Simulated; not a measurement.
Values are calculated unless marked as measured or tabulated.
Species: I XXII. Configuration: [Ar] 3d10 4s2 4p2.

Level of theory: scalar-relativistic Kohn-Sham, r2SCAN, spin-polarised, spherical densities, finite nucleus; open shells are filled with parallel spins first (spin-orbit coupling, left out, can overturn this in heavy ions); meta-GGA in the generalised Kohn-Sham scheme; Fermi nuclear charge, rms radius 4.75 fm (a radial shooting solver on a logarithmic mesh with Libxc functionals).

Energy parts (eV):
part                       energy
total                 -188438.790
kinetic                198055.782
electron-nucleus      -435789.991
Hartree                 53659.284
exchange-correlation    -4363.865

Orbitals (lengths in bohr, moments of r in powers of bohr; r(max) is where P^2 peaks; r(90%) holds 90 % of the orbital's charge):
\begin{tabular}{lrrrrrr}
orbital & occ. & eigenvalue (eV) & <1/r> & r(90%) & <r^2> & r(max) \\ \hline
1s up & 1 & -33661.47 & 56.83 & 0.0490 & 0.001005 & 0.01754 \\
1s down & 1 & -33659.97 & 56.83 & 0.0490 & 0.001005 & 0.01754 \\
2s up & 1 & -5731.208 & 13.06 & 0.181 & 0.01614 & 0.09900 \\
2s down & 1 & -5730.873 & 13.06 & 0.181 & 0.01614 & 0.09900 \\
2p up & 3 & -5205.730 & 12.47 & 0.167 & 0.01278 & 0.07943 \\
2p down & 3 & -5204.671 & 12.47 & 0.166 & 0.01278 & 0.07945 \\
3s up & 1 & -1619.237 & 4.738 & 0.455 & 0.1098 & 0.2835 \\
3s down & 1 & -1618.312 & 4.736 & 0.454 & 0.1097 & 0.2836 \\
3p up & 3 & -1447.287 & 4.506 & 0.460 & 0.1094 & 0.2770 \\
3p down & 3 & -1446.026 & 4.505 & 0.460 & 0.1093 & 0.2771 \\
3d up & 5 & -1193.343 & 4.270 & 0.441 & 0.09398 & 0.2292 \\
3d down & 5 & -1191.958 & 4.272 & 0.441 & 0.09377 & 0.2293 \\
4s up & 1 & -690.2376 & 2.144 & 0.936 & 0.4908 & 0.6398 \\
4s down & 1 & -680.8417 & 2.146 & 0.937 & 0.4912 & 0.6394 \\
4p up & 2 & -628.2605 & 2.037 & 0.971 & 0.5230 & 0.6580 \\
4p down & 0 & -619.0674 & 2.039 & 0.972 & 0.5232 & 0.6577 \\
4d up & 0 & -536.5001 & 1.893 & 1.02 & 0.5572 & 0.6693 \\
4d down & 0 & -527.8343 & 1.900 & 1.01 & 0.5545 & 0.6678 \\
4f up & 0 & -441.0093 & 1.664 & 1.02 & 0.5407 & 0.6062 \\
4f down & 0 & -433.3520 & 1.682 & 1.01 & 0.5289 & 0.6004 \\
5s up & 0 & -370.9340 & 1.237 & 1.62 & 1.502 & 1.177 \\
5s down & 0 & -359.4515 & 1.285 & 1.59 & 1.441 & 1.160 \\
5p up & 0 & -343.3297 & 1.172 & 1.69 & 1.641 & 1.232 \\
5p down & 0 & -330.0658 & 1.225 & 1.67 & 1.568 & 1.203 \\
\end{tabular}

The highest occupied level is 4p up at -628.26 eV. The electron density at the nucleus is 2.573e+05 e/bohr^3 (large components only). For comparison, the ionisation energy in NIST's Atomic Spectra Database is 649 eV (theoretical). In exact Kohn-Sham theory the highest level is minus the ionisation energy, but local and semilocal functionals leave it too shallow, through self-interaction and a potential that decays too fast; potentials with the right tail come closer. Spin moment in Bohr magnetons: 2. The spin density at the nucleus is -2.456 e/bohr^3 (1s -6.395, 2s 2.370, 3s 4.540, 4s -2.972). Summed over all electrons, <r^2> = 3.953 bohr^2, which gives a Langevin (diamagnetic) susceptibility term of -3.13 x 10^-6 cm^3/mol. The density falls to 0.001 e/bohr^3 at r = 1.52 bohr.

Cost: the run behind this took 0.14 s on one thread (processor not recorded).
